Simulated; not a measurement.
All-electron atom: Se V in [Ar] 3d10 4s2.

Method: scalar-relativistic Kohn-Sham, PBE, spin-polarised, spherical densities, finite nucleus; Fermi nuclear charge, rms radius 4.14 fm; computed with a radial shooting solver on a logarithmic mesh with Libxc functionals.

Energy parts (eV):
| part | energy |
|---|---|
| total | -66017.949 |
| kinetic | 67370.435 |
| electron-nucleus | -157612.804 |
| Hartree | 26575.555 |
| exchange-correlation | -2351.135 |

Orbitals (lengths in bohr, moments of r in powers of bohr):
| orbital | occ. | eigenvalue (eV) | <r^4> |
|---|---|---|---|
| 1s | 2 | -12557.78 | 0.00001763 |
| 2s | 2 | -1659.122 | 0.003545 |
| 2p | 6 | -1465.670 | 0.002579 |
| 3s | 2 | -264.9083 | 0.2283 |
| 3p | 6 | -204.3498 | 0.2802 |
| 3d | 10 | -104.3017 | 0.5062 |
| 4s | 2 | -61.7227 | 12.12 |
| 4p | 0 | -48.0726 | 20.21 |
| 4d | 0 | -29.2337 | 65.22 |

The highest occupied level is 4s at -61.723 eV. Summed over all electrons, <r^2> = 14.04 bohr^2, which gives a Langevin (diamagnetic) susceptibility term of -11.1 x 10^-6 cm^3/mol.

Timing: the calculation behind this took 4.1 s of wall time on one thread (processor not recorded).
